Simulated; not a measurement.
C4H13AlN, charge +1, quintet, geometry from GFN2-xTB of the parent state (such geometries of metal compounds can be far from the true shape) (a higher spin typed on purpose: for a closed-shell molecule this is an excited state); B3LYP/6-31G*.

The program was given this input:
Input:
```yaml
crystal:
  periodic: [false, false, false]
  atoms:
    - {symbol: Al, position_ang: [-1.40397890, -0.71832228, -0.45946005]}
    - {symbol: H, position_ang: [-2.21807388, -1.38307979, 0.64256811]}
    - {symbol: H, position_ang: [-1.67112782, -0.57995054, -1.95416474]}
    - {symbol: C, position_ang: [-0.61068351, 1.91074676, 0.47017436]}
    - {symbol: C, position_ang: [0.53031389, 1.19693653, -0.23562742]}
    - {symbol: N, position_ang: [0.46876232, -0.26252383, -0.00214089]}
    - {symbol: C, position_ang: [1.44600606, -0.93558142, -0.87046584]}
    - {symbol: C, position_ang: [0.69685116, -0.60886488, 1.40610853]}
    - {symbol: H, position_ang: [-1.56795622, 1.39317005, 0.24704715]}
    - {symbol: H, position_ang: [-0.48191805, 1.95066816, 1.54904706]}
    - {symbol: H, position_ang: [-0.69951582, 2.93165926, 0.10520031]}
    - {symbol: H, position_ang: [0.43497589, 1.35463536, -1.31824661]}
    - {symbol: H, position_ang: [1.49876398, 1.59577289, 0.08439351]}
    - {symbol: H, position_ang: [1.18259267, -0.76444737, -1.91827693]}
    - {symbol: H, position_ang: [1.42817862, -2.00998747, -0.68487893]}
    - {symbol: H, position_ang: [2.45706737, -0.56311506, -0.69179899]}
    - {symbol: H, position_ang: [1.63103514, -0.18219451, 1.77724489]}
    - {symbol: H, position_ang: [-0.13652487, -0.25124016, 2.01980485]}
    - {symbol: H, position_ang: [0.73796665, -1.69545607, 1.50888953]}
basis:
  gaussian:
    orbitals: 6-31G*
hamiltonian:
  xc: b3lyp
total_charge: 1
magnetization: {spin_polarized: true, initial_magnetization: 4}
```

### Question
Predict the main parts of the log of this run.

### Answer

```
Functional definition: B3LYP
1296 factors; integrals over basis functions are off by at most 6.5e-4 eV
mean field evaluation 1: about -12398.6658 eV, gradient 7.1e1 eV
mean field evaluation 2: about -12160.9177 eV, gradient 1.8e2 eV
mean field evaluation 4: about -12424.6231 eV, gradient 2.4e1 eV
mean field evaluation 8: about -12427.9264 eV, gradient 9.1e-1 eV
mean field evaluation 16: about -12428.3273 eV, gradient 1.1e-2 eV
mean field evaluation 32: about -12428.3273 eV, gradient 2.7e-5 eV
mean field -12428.32730515 eV, -456.7326042413 hartree, gradient 2.0e-5 eV, S^2 6.007626; 2 other end points of the search recorded, 0 dependent functions left out
reference -12428.32759338 eV, -456.7326148336 hartree; 30, 26 occupied and 90, 94 virtual orbitals, 1296 factors
Total energy: -12428.32759338 eV, -456.7326148336 hartree
```
